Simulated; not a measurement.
Species: Lv. Configuration: [Rn] 5f14 6d10 7s2 7p4 (a chosen configuration; the ground configuration is not known). All-electron calculation, Dirac Kohn-Sham, HCTH/407, spin-unpolarised, spherical densities, finite nucleus; open shells fill j = l - 1/2 first; Fermi nuclear charge, rms radius 6.12 fm (estimated from 0.836 A^(1/3) + 0.57 fm). Program: a radial shooting solver on a logarithmic mesh with Libxc functionals.

Spin-orbit splittings of the eigenvalues, e(l+1/2) - e(l-1/2), with zeta = 2 splitting/(2l+1) and mean radii in bohr:

2p: occ. 6; splitting (eV) 13310; zeta (eV) 8875; <r> j=l-1/2 0.02865; <r> j=l+1/2 0.04280
3p: occ. 6; splitting (eV) 3241; zeta (eV) 2160; <r> j=l-1/2 0.09191; <r> j=l+1/2 0.1171
3d: occ. 10; splitting (eV) 527.3; zeta (eV) 210.9; <r> j=l-1/2 0.09959; <r> j=l+1/2 0.1063
4p: occ. 6; splitting (eV) 935.4; zeta (eV) 623.6; <r> j=l-1/2 0.2095; <r> j=l+1/2 0.2551
4d: occ. 10; splitting (eV) 144.9; zeta (eV) 57.95; <r> j=l-1/2 0.2460; <r> j=l+1/2 0.2577
4f: occ. 14; splitting (eV) 43.19; zeta (eV) 12.34; <r> j=l-1/2 0.2365; <r> j=l+1/2 0.2420
5p: occ. 6; splitting (eV) 275.5; zeta (eV) 183.7; <r> j=l-1/2 0.4266; <r> j=l+1/2 0.5141
5d: occ. 10; splitting (eV) 37.99; zeta (eV) 15.20; <r> j=l-1/2 0.5388; <r> j=l+1/2 0.5638
5f: occ. 14; splitting (eV) 8.601; zeta (eV) 2.457; <r> j=l-1/2 0.6327; <r> j=l+1/2 0.6475
6p: occ. 6; splitting (eV) 63.18; zeta (eV) 42.12; <r> j=l-1/2 0.8885; <r> j=l+1/2 1.106
6d: occ. 10; splitting (eV) 5.631; zeta (eV) 2.252; <r> j=l-1/2 1.357; <r> j=l+1/2 1.451
7p: occ. 4; splitting (eV) 6.313; zeta (eV) 4.209; <r> j=l-1/2 2.346; <r> j=l+1/2 3.500

Timing: the calculation behind this needed 0.3 s on one thread (processor not recorded).
